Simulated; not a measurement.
All-electron atom: Ir3+ in [Xe] 4f14 5d6.

All-electron calculation, Dirac Kohn-Sham, HCTH/407, spin-unpolarised, spherical densities, finite nucleus; open shells fill j = l - 1/2 first; Fermi nuclear charge, rms radius 5.4032 fm. Program: a radial shooting solver on a logarithmic mesh with Libxc functionals.

Energy parts (Ry):
| part | energy |
|---|---|
| total | -35725.5755 |
| kinetic | 40681.1281 |
| electron-nucleus | -89463.2973 |
| Hartree | 13773.8303 |
| exchange-correlation | -717.2366 |

Orbitals (lengths in bohr, moments of r in powers of bohr; r(90%) holds 90 % of the orbital's charge):
orbital	occ.	eigenvalue (Ry)	r(90%)	<r>	<r^4>
1s1/2	2	-5585.650	0.0318	0.01745	4.821e-07
2s1/2	2	-979.1978	0.114	0.07298	0.00007088
2p1/2	2	-938.6770	0.100	0.06017	0.00004230
2p3/2	4	-819.0745	0.111	0.06847	0.00006387
3s1/2	2	-230.9492	0.279	0.1899	0.002591
3p1/2	2	-212.6905	0.271	0.1800	0.002267
3p3/2	4	-186.4812	0.292	0.1953	0.003074
3d3/2	4	-155.8440	0.265	0.1703	0.002054
3d5/2	6	-150.1681	0.271	0.1750	0.002252
4s1/2	2	-51.15401	0.607	0.4230	0.05925
4p1/2	2	-43.42626	0.620	0.4263	0.06373
4p3/2	4	-37.21421	0.668	0.4600	0.08603
4d3/2	4	-24.50185	0.705	0.4711	0.1055
4d5/2	6	-23.34562	0.721	0.4823	0.1157
5s1/2	2	-9.53647	1.40	0.9752	1.654
4f5/2	6	-7.13461	0.857	0.5287	0.2486
5p1/2	2	-7.09187	1.53	1.057	2.383
4f7/2	8	-6.90272	0.870	0.5362	0.2643
5p3/2	4	-6.07386	1.67	1.151	3.362
5d3/2	4	-2.78915	2.29	1.511	11.74
5d5/2	2	-2.68045	2.36	1.555	13.21
6s1/2	0	-2.30241	3.45	2.409	60.26
6p1/2	0	-1.76387	3.97	2.785	107.2
6p3/2	0	-1.63031	4.22	2.980	138.2

The highest occupied level is 5d5/2 at -36.469 eV. Summed over all electrons, <r^2> = 36.83 bohr^2, which gives a Langevin (diamagnetic) susceptibility term of -29.2 x 10^-6 cm^3/mol. For comparison, the ionisation energy in NIST's Atomic Spectra Database is 40 eV (theoretical). In exact Kohn-Sham theory the highest level is minus the ionisation energy, but local and semilocal functionals leave it too shallow, through self-interaction and a potential that decays too fast; potentials with the right tail come closer.

Beside tabulated values, note that spin-unpolarised runs miss the spin-polarisation part of the exchange energy of open shells.

Time and hardware: the calculation behind this took 0.18 s (wall time) on one thread (processor not recorded).
